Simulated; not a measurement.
The numbers below are computed, except where a source is named.
The table gives one normalised radial function P(r) = r R(r) of U2.5+ in [Rn] 5f2 7s1.5 (r in bohr). Level of theory: scalar-relativistic Kohn-Sham, LDA (Slater exchange, Perdew-Wang correlation), spin-unpolarised, spherical densities, finite nucleus; Fermi nuclear charge, rms radius 5.8571 fm (a radial shooting solver on a logarithmic mesh with Libxc functionals).

r	P
0.001022	0.0000
0.001397	0.0000
0.001908	0.0000
0.002607	0.0000
0.003561	0.0000
0.004865	0.0000
0.006646	0.0000
0.00908	0.0001
0.0124	0.0003
0.01681	0.0008
0.02297	0.0023
0.03138	0.0065
0.04287	0.0174
0.05856	0.0432
0.08	0.0975
0.1093	0.1938
0.1493	0.3262
0.204	0.4389
0.2787	0.4211
0.3807	0.1782
0.5201	-0.2572
0.7106	-0.6949
0.9708	-0.9129
1.326	-0.8440
1.812	-0.5944
2.475	-0.3201
3.382	-0.1258
4.62	-0.0322
6.311	-0.0044
8.622	-0.0003

Which n and l does it have? It may be an empty orbital.

Answer. n = 5, l = 3: the number of nodes gives n - l - 1 = 1, the rise at small r (about r^(l+1), flatter next to the nucleus through relativity) gives l, and the extent must fit the shell. The curve is that of 5f. 5f: eigenvalue -27.194 eV, 1 radial node at r = 0.437 bohr, <r> = 1.35 bohr, 90 % of the charge inside 2.13 bohr.

The run behind this took 0.23 s (wall time) on one thread (processor not recorded).
